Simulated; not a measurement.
# Redistribution: C3H6FI + C2H3F3O → C3H7FO + C2H2F3I

Species: C3H6FI `CC(I)CF`, singlet; C2H3F3O (2,2,2-trifluoroethanol) `OCC(F)(F)F`, singlet; C3H7FO `CC(O)CF`, singlet; C2H2F3I (1,1,1-trifluoro-2-iodoethane) `FC(F)(F)CI`, singlet. The partners trade I for OH; both sit on C, so the bond types are kept.

Shapes, held fixed at every level: PBE0-D4/def2-TZVP. Flexible molecules stand in one conformer, not always the lowest. Programs: an electronic-structure code. Electronic energies: no zero-point or thermal term.

| level | kind | ΔE (kJ/mol) | less CCSD(T)/def2-TZVPP | core time (sum over the molecules) |
| --- | --- | --- | --- | --- |
| PBE-D4/def2-TZVPP | GGA | -2.5 | +0.6 | 27 s |
| r2SCAN-D4/def2-TZVPP | meta-GGA | -3.6 | -0.5 | 48 s |
| B3LYP-D4/def2-TZVPP | global hybrid | -2.7 | +0.4 | 52 s |
| PBE0-D4/def2-TZVPP | global hybrid | -2.6 | +0.5 | 34 s |
| B2PLYP/def2-TZVPP | double hybrid | -3.4 | -0.3 | 64 s |
| CCSD/def2-TZVPP | coupled cluster or CI | -3.8 | -0.7 | – |
| CCSD(T)/def2-TZVPP | coupled cluster or CI | -3.1 | 0.0 | 37 min |

The highest level, CCSD(T)/def2-TZVPP, gives ΔE = -3.1 kJ/mol; the levels span -3.8 to -2.5. That is about zero within the method's error. The column of differences is taken from that level and isn't an error. No measured value is set beside it here. For atoms past krypton def2 sets carry core potentials with scalar relativity. Outer-core shells of I are correlated in most correlated rows, in sets that cover them unevenly. Core time is wall time times threads, on shared x86 and Arm servers, and rough.

Timing: 26 timed runs behind this (inputs of 8 to 12 atoms) took 0.75 s to 5.7 min of wall time each (median 4 s), on 4 threads of AMD EPYC 9R45 or Arm Neoverse V2. Of these: PBE-D4/def2-TZVPP single point (4 runs), 0.75 to 2.7 s each; B3LYP-D4/def2-TZVPP single point (4 runs), 1.2 to 5 s each; r2SCAN-D4/def2-TZVPP single point (4 runs), 1.2 to 5.5 s each; CCSD(T)/def2-TZVPP single point (4 runs), 45 s to 5.7 min each. This isn't a like-for-like benchmark. The hosts were shared, and the program was a development build.
